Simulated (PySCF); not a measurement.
**How methods differ on the fine-structure interval of Bh(88+)**

Bh(88+) [Ar] 3d1 [3d3/2^1, M_J = 3/2] → Bh(88+) [Ar] 3d1 [3d5/2^1, M_J = 5/2], as a difference of total energies. All numbers are calculated (PySCF 2.14, the two-component X2C-1e Hamiltonian, in an uncontracted even-tempered set (14 s from 40 bohr⁻², ratio 2.8; 13 p from 52 bohr⁻², ratio 2.8; 8 d from 52 bohr⁻², ratio 2.8; 3 f from 160 bohr⁻², ratio 3)). Correlated levels: [Ne] frozen; the 64 highest virtual spinors dropped. "Screened" scales the spin-orbit matrix elements by Boettger's factors to mimic the two-electron term; Breit and QED terms are absent.

```tsv
method	fine-structure interval (cm⁻¹)
GHF (screened spin-orbit)	3457600
GMP2 (screened spin-orbit)	3459300
GHF (bare spin-orbit)	3822600
```
